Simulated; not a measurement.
Values are calculated unless marked as measured or tabulated.
Q: Level of theory: scalar-relativistic Kohn-Sham, PBE, spin-polarised, spherical densities, finite nucleus; open shells are filled with parallel spins first (spin-orbit coupling, left out, can overturn this in heavy ions); Fermi nuclear charge, rms radius of each element as measured or else 0.836 A^(1/3) + 0.57 fm (a radial shooting solver on a logarithmic mesh with Libxc functionals). Response by self-consistent Sternheimer equations with the Hartree and adiabatic LDA kernel, the relativistic mass of each level held fixed and spin-orbit coupling left out. For heavy and open-shell atoms this level of theory can miss by tens of per cent. Estimate the static dipole polarisabilities of Lr3+ ([Rn] 5f14) and Sr2+ ([Kr]) and the C6 coefficients of the three pairs.

A: alpha = 5.967 and 5.934 bohr^3; C6 = 40.86 (Lr3+-Lr3+), 34.01 (Lr3+-Sr2+), 29.51 (Sr2+-Sr2+) hartree bohr^6.

Time and hardware: of two timed runs behind this, the shorter took 1.8 s of wall time and the longer 3.3 s, on one thread (processor not recorded).
